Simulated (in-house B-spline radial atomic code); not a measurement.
Ac³⁺. Computed with a B-spline radial atomic code. Model: all-electron spherical atom, spin shells full or empty, radial basis limit, no spin-orbit coupling, Breit or QED, empty-state partial waves extrapolated as (l+1/2)^-4, RPA, G0W0 and static COHSEX of the highest shell as one setting changes (uncorrelated shells keep exact exchange).

Without the two-electron picture change, core correlation of heavy ions comes too large.

Given: element Ac; charge 3; filled core Xe; hamiltonian one-electron scalar X2C; mean-field start PBE0; highest l of empty states 9; nuclear rms radius 5.6697 fm; highest mean-field shell 6p.

Shell: 4f 7 7, 5d 5 5, 6s 1 1, 6p 3 3 (electrons up and down).

```csv
lowest nl shells left uncorrelated,RPA correlation energy (hartree),G0W0 level (eV),G0W0 minus most complete (meV),COHSEX level (eV),linearised minus solved G0W0 (meV)
0,-7.7024,-47.265,0,-49.685,-10.8
1,-7.4285,-47.265,0.2,-49.685,-10.8
2,?,?,?,?,?
3,-6.5667,-47.264,0.9,-49.684,-10.8
4,-6.364,-47.264,0.6,-49.685,-10.8
5,-5.733,-47.268,-2.7,-49.692,-10.8
6,?,?,?,?,?
7,-4.4873,-47.264,0.4,-49.683,-10.8
8,-3.9253,-47.287,-22,-49.733,-10.9
9,-2.955,-47.265,-0.6,-49.696,-10.8
10,-1.5619,-47.185,79.7,-49.544,-10.4
11,-1.4308,-47.186,78.5,-49.549,-10.4
12,-1.0284,-47.18,85.1,-49.544,-10.4
13,-0.30161,-46.848,416.4,-48.944,-9.2
14,-0.20932,-47.081,183.8,-49.147,-9.4
```

**Question.** What follows for lowest nl shells left uncorrelated = 2?

**Answer.** RPA correlation energy -7.2065 hartree; G0W0 level -47.265 eV; G0W0 minus most complete 0.3 meV; COHSEX level -49.685 eV; linearised minus solved G0W0 -10.8 meV.

**Question.** What follows for lowest nl shells left uncorrelated = 6?

**Answer.** RPA correlation energy -4.6735 hartree; G0W0 level -47.261 eV; G0W0 minus most complete 3.9 meV; COHSEX level -49.677 eV; linearised minus solved G0W0 -10.8 meV.

Time and hardware: 15 timed runs behind this took 1.9 to 10 s of wall time each (median 5.9 s), on one thread of Arm Neoverse N1. The hosts were shared, so the times are rough.
